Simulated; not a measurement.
Reaction (formal hydrolysis of a Ge–C bond): `[CH3][GeH]([F])[CH2]F` + H₂O → `[CH3][GeH]([OH])[F]` + `CF`

Isolated molecules relaxed with PBE0-D4/def2-TZVP; ΔE leaves out vibrations. CCSD(T)/CBS is the MP2 limit (def2-TZVPP, def2-QZVPP) plus CCSD(T) − MP2 in def2-TZVPP, frozen cores. This one scheme is used for every species. DFT in def2-TZVPP. For Ge outer-core shells are correlated without core-valence functions, which leaves a few kJ/mol of doubt a bond. Scalar relativity is left out up to krypton. One conformer a species, not always the lowest.

`[CH3][GeH]([F])[CH2]F`:

```xyz
11

C     0.745   -1.416   -0.436
Ge   -0.462   -0.256    0.530
F     0.125   -0.175    2.176
C    -0.431    1.596   -0.140
F     0.830    1.912   -0.622
H     0.389   -1.567   -1.457
H     1.734   -0.959   -0.472
H     0.812   -2.383    0.063
H    -1.909   -0.771    0.644
H    -0.680    2.292    0.666
H    -1.153    1.728   -0.952
```

H₂O:

```xyz
3

O    -0.053    0.025    0.385
H    -0.576   -0.474   -0.246
H     0.629    0.450   -0.139
```

`[CH3][GeH]([OH])[F]`:

Z-matrix (Å, degrees):
```
C
Ge 1 1.923
H 1 1.090 2 108.9
H 1 1.091 2 110.1 3 -119.5
H 1 1.090 2 110.2 3 119.9
O 2 1.766 1 107.0 3 53.9
F 2 1.745 1 108.4 3 -60.9
H 2 1.538 1 118.4 3 -179.5
H 6 0.960 2 113.6 1 -179.3
```

`CF`:

Cartesian coordinates in Å:
```
C 0.004 -0.060 -0.008
F -0.079 1.302 0.171
H 0.628 -0.269 -0.880
H -1.000 -0.461 -0.166
H 0.448 -0.511 0.882
```

(1) Is it downhill or uphill in electronic energy at CCSD(T)/CBS, and by how much? (Best estimate.)

(2) What do these levels give: ωB97X-V, PBE, MP2/def2-TZVPP, HF/CBS(def2), MP2/CBS(def2), CCSD/CBS(def2)? (Estimate.)

Largest T1 diagnostic among the species: 0.011.

Answers

(1) The calculation gave: Downhill: ΔE = -17.1 kcal/mol.

(2) The program gave: ωB97X-V -18.0, PBE -16.3, MP2/def2-TZVPP -18.3, HF/CBS(def2) -22.6, MP2/CBS(def2) -17.6, CCSD/CBS(def2) -17.5 kcal/mol.

In def2-TZVPP, CCSD(T) changes the Hartree–Fock value by +4.5 kcal/mol (the triples alone add +0.3 kcal/mol) and MP2 changes it by +4.0 kcal/mol. The D4 term adds +0.9 kcal/mol with B3LYP and +0.5 kcal/mol with PBE0; it sums over pairs of atoms, weighted by their polarisabilities, and B3LYP, whose exchange is more repulsive, gets the larger term.

B3LYP here is the variant with VWN-RPA as its local correlation; programs differ in this.

Wall-clock times of runs on species here (3 to 11 atoms): PBE0-D4/def2-TZVPP single point (4 runs), 0.2 to 4.2 s each on 2 to 4 threads; wB97X-V/def2-TZVPP single point (4 runs), 0.5 to 10 s each on 2 to 4 threads; PBE0-D4/def2-TZVP vibrational analysis (3 runs), 0.8 to 86 s each on 2 to 4 threads; PBE0-D4/def2-TZVP relaxation (4 runs), 0.8 to 51 s each on 2 to 4 threads; MP2/def2-QZVPP single point (2 runs), 16 to 40 s each on 4 threads; CCSD(T)/def2-TZVPP single point (4 runs), 0.3 s to 6.8 min each on 2 to 4 threads. The processor was Arm Neoverse V1 (where recorded). Some hosts were shared with other jobs. The program was a development build.
